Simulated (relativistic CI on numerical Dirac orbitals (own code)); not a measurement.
Calculated at this level of theory: Dirac-Coulomb-Breit CI, orbitals from a KLI potential per configuration, QED by a radiative potential, unscaled Slater integrals (own radial code, finite nucleus).

Configuration list (outside the closed core [Ar]): 3d10 4s2, 3d10 4s 4p, 3d10 4p2, 3d10 4s 4d, 3d10 4s 4f, 3d10 4d2, 3d10 4p 4d, 3d10 4f2, 3d10 4p 4f, 3d10 4d 4f, 3d10 4s 5s, 3d10 4s 5p, 3d10 4s 5d, 3d10 4s 5f, 3d10 4s 5g, 3d10 4s 6s, 3d10 4s 6p, 3d10 4s 6d, 3d10 4s 6f, 3d9 4s2 4p, 3d10 4s 7s, 3d9 4s2 4d, 3d9 4s2 4f, 3d9 4s2 5s, 3d9 4s2 5p, 3d9 4s2 5d. Double excitations out of closed p, d and f shells are left out; levels of such configurations are missing from the list, as are those of other unlisted configurations, and high levels can miss mixing partners. These lack a partner that the ground configuration has and come out too high: 3d9 4s2 4p, 3d9 4s2 4d, 3d9 4s2 4f, 3d9 4s2 5s, 3d9 4s2 5p.

At this charge energies of transitions that change n are usually good to better than 1 %, and those within a shell (Δn = 0) to a few per cent.

Outline of the computed level scheme of Ac LX. Lowest level of each configuration: 3d10 4s2 1S_0 at 0.00 eV; 3d10 4s 4p 3P°_0 at 122.46 eV; 3d10 4p2 3P_0 at 279.35 eV; 3d10 4s 4d 3D_1 at 603.01 eV; 3d10 4p 4d 3F°_2 at 731.79 eV; 3d10 4s 4f 3F°_2 at 878.72 eV; 3d10 4p 4f 3G_3 at 1013.99 eV; 3d10 4d2 3F_2 at 1215.44 eV.

Some strong electric-dipole decays among the lowest 45 levels: 3d10 4d2 3P_0 → 3d10 4p 4d 3D°_1 (6.4e+12 s⁻¹); 3d10 4p 4d 3D°_1 → 3d10 4p2 3P_0 (4.4e+12 s⁻¹); 3d10 4p2 1S_0 → 3d10 4s 4p 1P°_1 (4.4e+12 s⁻¹); 3d10 4s 4d 3D_2 → 3d10 4s 4p 3P°_1 (4.1e+12 s⁻¹); 3d10 4d2 3P_1 → 3d10 4p 4d 3P°_2 (3.3e+12 s⁻¹); 3d10 4d2 3F_2 → 3d10 4p 4d 3D°_1 (3.3e+12 s⁻¹); 3d10 4d2 3F_2 → 3d10 4p 4d 3F°_2 (3.3e+12 s⁻¹); 3d10 4p 4d 3F°_3 → 3d10 4s 4d 3D_2 (3.2e+12 s⁻¹).

LS names give the leading component of a level, which can be under half, so a name can repeat, a term be missing and a line seem to break the LS rules.

Timing: the run behind this took 1.6 s of wall time on one thread of Arm Neoverse V2. The host was shared with other jobs.
